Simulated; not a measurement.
Question: Spin polarisation of the 3p3 shell in neutral phosphorus. Start: [Ne] 3s2 3p(up 1.5, down 1.5); electrons of 3p are moved from spin down to spin up, other shells keep equal spins. All-electron calculation, non-relativistic Kohn-Sham, PBE, spin-polarised, spherical densities, point nucleus. Program: a radial shooting solver on a logarithmic mesh with Libxc functionals. Estimate the energy gained and the exchange splitting at a moment of 3 Bohr magnetons.

Answer: At moment 3 the spin-polarisation energy is -1.869 eV and the 3p exchange splitting 2.556 eV, that is 0.852 eV per Bohr magneton; E = -I m^2/4 would give I = 0.831 eV.

Timing: two timed runs behind this took 0.14 s of wall time each, on one thread (processor not recorded).
